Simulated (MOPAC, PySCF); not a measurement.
C2H8N2O, SMILES `COC(N)N`, neutral singlet in the gas phase. 

Cartesian coordinates (Å):
SMILES: O(C(N)N)C
```xyz
13

C      1.8052     0.2790    -0.1278
O      0.6886    -0.4807     0.2707
C     -0.4825    -0.1964    -0.4591
N     -1.4781    -1.1880    -0.1757
N     -0.9120     1.1447    -0.1607
H      2.6478    -0.0471     0.4819
H      2.0446     0.1021    -1.1855
H      1.6369     1.3498     0.0158
H     -0.2570    -0.2448    -1.5356
H     -1.6830    -1.1861     0.8183
H     -1.1225    -2.1095    -0.4052
H     -1.7469     1.3616    -0.6904
H     -1.1411     1.2153     0.8254
```
Charge 0, spin multiplicity 1.

All levels are single points at this geometry (PBE0-D3(BJ)/def2-TZVP); Pople sets use spherical d functions. Orbital energies aren't observables, and empty levels follow the basis.

SVWN5/6-31G* in PySCF gives dipole (D) = 0.53.

Problem. Estimate the dipole (D) from each of these levels: PBE-D3(BJ)/def2-TZVP in PySCF; ωB97X-D3(BJ)/def2-TZVP in PySCF; B3LYP/3-21G in PySCF; B3LYP/6-31G* in PySCF; BP86/6-31G* in PySCF; M06-2X/6-31G* in PySCF; PBE/6-31G* in PySCF; HF/STO-3G in PySCF; AM1 in MOPAC; PM3 in MOPAC; PM6 in MOPAC; PM7 in MOPAC.

Solution. 
```csv
level,dipole (D)
PBE-D3(BJ)/def2-TZVP in PySCF,0.36
ωB97X-D3(BJ)/def2-TZVP in PySCF,0.27
B3LYP/3-21G in PySCF,0.45
B3LYP/6-31G* in PySCF,0.42
BP86/6-31G* in PySCF,0.51
M06-2X/6-31G* in PySCF,0.39
PBE/6-31G* in PySCF,0.50
HF/STO-3G in PySCF,0.42
AM1 in MOPAC,0.27
PM3 in MOPAC,0.23
PM6 in MOPAC,0.26
PM7 in MOPAC,0.41
```
